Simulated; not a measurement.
Question: The dubnium ion Db15+ is in [Hg] 5f(5/2: 6, 7/2: 2) 6p(1/2: 2, 3/2: 0). Calculated with a radial shooting solver on a logarithmic mesh with Libxc functionals: Dirac Kohn-Sham, PBE, spin-unpolarised, spherical densities, finite nucleus; Fermi nuclear charge, rms radius of each element as measured or else 0.836 A^(1/3) + 0.57 fm. Sub-shells are occupied by j as written (lower j first in brackets). One electron is removed from 5f5/2, 5f7/2, 6p1/2, 6s1/2 in turn, with full relaxation. Which removal costs least, and what does each cost?

Answer: 5f7/2 308.58 eV; 5f5/2 313.21 eV; 6p1/2 316.21 eV; 6s1/2 350.99 eV. The 5f7/2 electron leaves first.

Cost: 5 timed runs behind this took 0.21 to 0.4 s of wall time each (median 0.26 s), on one thread (processor not recorded).
